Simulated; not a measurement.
Ideal-gas functions of CH4BBr (`BCBr`) at 600 K and 1 bar, from a frequency run at PBE0-D4/def2-TZVP.

Molar mass 106.76 g/mol, point group Cs (symmetry number 1), electronic degeneracy 1, moments of inertia 23.948, 87.397, 103.668 u Å². Harmonic wavenumbers (cm⁻¹, unscaled): 241, 540, 570, 673, 947, 960, 1009, 1059, 1115, 1228, 1458, 2597, 2690, 3140, 3224.

Use S(trans) = R[1.5 ln M + 2.5 ln T − 1.1517]; rotational temperatures θ = 24.2544 K / I; S(rot) = R[ln(√π/σ · √(T³/θAθBθC)) + 1.5]; for each mode x = 1.438777 ν̃/T, S = R[x/(eˣ − 1) − ln(1 − e⁻ˣ)] and H = RT x/(eˣ − 1); 1 cm⁻¹ = 0.0119627 kJ/mol; R = 8.31446 J/(mol·K).

Question: By hand: the entropy, in J/(mol·K).

Answer: Translation 181.6. Rotation: θ = 1.0128, 0.2775, 0.234 K, giving 108.3. Vibration, mode by mode: 12.99, 6.72, 6.33, 5.18, 3.08, 3.00, 2.74, 2.49, 2.24, 1.81, 1.16, 0.12, 0.10, 0.04, 0.03, in all 48.0. Electronic 0.0. Sum 337.9 J/(mol·K).

Question: By hand: H − E and G − E in kJ/mol, counted from the electronic energy.

Answer: Zero-point energy ½ × 21451 × 0.0119627 = 128.3; thermal vibration 17.8; translation, rotation and pV give 4 RT = 20.0. H − E = 166.1 kJ/mol, and G − E = 166.1 − 600 × 337.9/1000 = -36.6 kJ/mol.

Vibration gives 14 % of the entropy.

Wall times of runs on this molecule (7 atoms): PBE0-D4/def2-TZVP relaxation, 7.5 s; PBE0-D4/def2-TZVP vibrational analysis, 34 s. They ran on 2 threads of AMD EPYC 9R45. The hosts were shared with other jobs. The program was a development build.
